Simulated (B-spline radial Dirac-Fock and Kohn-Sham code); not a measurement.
Form factor and incoherent scattering function of Ds⁹¹⁺

System: darmstadtium as Ds⁹¹⁺ in the configuration [Ar] 3d1 (predicted ground configuration).

Level of theory: relativistic Hartree-Fock (Dirac-Fock) wave functions, averaged over the configuration; a radial atomic solver. f₀ is the Fourier transform of the spherical electron density, S the Waller-Hartree incoherent function, and s = sin θ/λ.

```csv
s (Å⁻¹),f₀,S
0,19.000,0.000
0.05,18.997,0.003
0.1,18.990,0.012
0.15,18.977,0.026
0.2,18.958,0.046
0.25,18.935,0.072
0.3,18.907,0.104
0.35,18.873,0.141
0.4,18.835,0.183
0.45,18.791,0.231
0.5,18.742,0.284
0.6,18.631,0.406
0.7,18.500,0.548
0.8,18.352,0.707
0.9,18.185,0.885
1,18.002,1.077
1.1,17.804,1.285
1.2,17.590,1.505
1.4,17.123,1.977
1.6,16.608,2.483
1.8,16.056,3.011
2,15.476,3.550
2.5,13.961,4.897
3,12.454,6.171
3.5,11.054,7.332
4,9.826,8.369
5,7.955,10.084
6,6.755,11.385
```

f₀ starts at the number of electrons, 19, and has fallen to half at s ≈ 4.17 Å⁻¹. The sum of ⟨r²⟩ over the electrons is 0.1413 bohr².

Values without a named source are computed, but for edge energies of neutral atoms, which are taken from tables.
